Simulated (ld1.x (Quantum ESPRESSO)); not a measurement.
# titanium (Ti): RRKJ pseudisation with LDA (PZ), scalar-relativistic reference atom.

* Element: Ti (Z = 22)
* Generator: ld1.x (Quantum ESPRESSO) 7.5
* Type: norm-conserving RRKJ (Kleinman–Bylander form)
* Functional: LDA (PZ)
* Relativity: scalar-relativistic
* Frozen core: [Ar]
* Valence charge: 4
* Reference configuration: 3d2 4s2 4p0
* Partial waves: 4s (bound): rc 2.45 bohr; 4p (bound, empty): rc 3.15 bohr; 3d (bound): rc 2.25 bohr
* Local potential: all-electron potential smoothed inside 2.50 bohr (lloc = -1)
* Core correction: Bessel-smoothed model core inside 1.05 bohr

All-electron outer shells of the reference configuration (LDA (PZ), scalar-relativistic, ld1.x):

```
shell  level (eV)  outermost node (bohr)  outermost maximum (bohr)
   3s      -62.26                   0.40                      0.87
   3p      -38.78                   0.37                      0.90
   4s       -4.60                   1.25                      2.88
   3d       -4.46                      –                      0.97
   4p       -1.54                   1.39                      3.80
```

(1) Does this generation succeed?

Answers

(1) No. ld1.x (Quantum ESPRESSO) 7.5 stopped with "compute_chi: n is too large": the Bessel-function wave could not be built (negative determinant in compute_phi), and the routine for χ then failed on it.

Timing: the calculation behind this lasted 0.12 s of wall time on one thread (processor not recorded).
